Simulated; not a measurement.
Lr, 103 electrons, occupied as [Hg] 5f14 6p5.5 7s2 7p1.5 (fractional occupations, a model configuration).

Calculated with a radial shooting solver on a logarithmic mesh with Libxc functionals: non-relativistic Kohn-Sham, LDA (Slater exchange, Perdew-Wang correlation), spin-polarised, spherical densities, point nucleus; open shells are filled with parallel spins first (spin-orbit coupling, left out, can overturn this in heavy ions); relativity is left out, which matters for an element this heavy.

Energy parts (hartree):
part                       energy
total                 -33550.9183
kinetic                33542.6882
electron-nucleus      -79622.3779
Hartree                13041.9373
exchange-correlation    -513.1658

Orbitals (lengths in bohr, moments of r in powers of bohr; r(max) is where P^2 peaks):
orbital  occ.  eigenvalue (hartree)    r(max)
1s up       1             -4665.247  0.009749
1s down     1             -4665.246  0.009749
2s up       1             -827.9311   0.05258
2s down     1             -827.9305   0.05258
2p up       3             -804.2848   0.04062
2p down     3             -804.2840   0.04062
3s up       1             -216.4017    0.1411
3s down     1             -216.4012    0.1411
3p up       3             -204.4948    0.1319
3p down     3             -204.4942    0.1319
3d up       5             -182.1699    0.1022
3d down     5             -182.1693    0.1022
4s up       1             -57.76428    0.3034
4s down     1             -57.76331    0.3034
4p up       3             -52.03998    0.2991
4p down     3             -52.03896    0.2991
4d up       5             -41.28409    0.2851
4d down     5             -41.28308    0.2851
4f up       7             -26.18870    0.2363
4f down     7             -26.18778    0.2363
5s up       1             -12.83869    0.6051
5s down     1             -12.83682    0.6051
5p up       3             -10.45990    0.6180
5p down     3             -10.45788    0.6180
5d up       5              -6.20416    0.6483
5d down     5              -6.20153    0.6483
6s up       1              -1.88239     1.295
6s down     1              -1.86876     1.294
6p up       3              -1.21544     1.410
6p down   2.5              -1.20124     1.409
5f up       7              -1.08019    0.7361
5f down     7              -1.07439    0.7358
7s up       1              -0.22403     3.320
7s down     1              -0.20258     3.301
7p up     1.5              -0.10970     4.060
7p down     0              -0.08925     4.083

The highest occupied level is 7p up at -2.985 eV. The spin density at the nucleus is -0.5289 e/bohr^3 (1s -0.0703, 2s 0.0109, 3s 0.0121, 4s -0.0087, 5s -0.0252, 6s -0.2485, 7s -0.1992).

Run on one thread of a shared host, so times are rough (Arm Neoverse V2): 0.25 s of CPU time, 0.25 s wall, 13 iterations on 2728 mesh points.
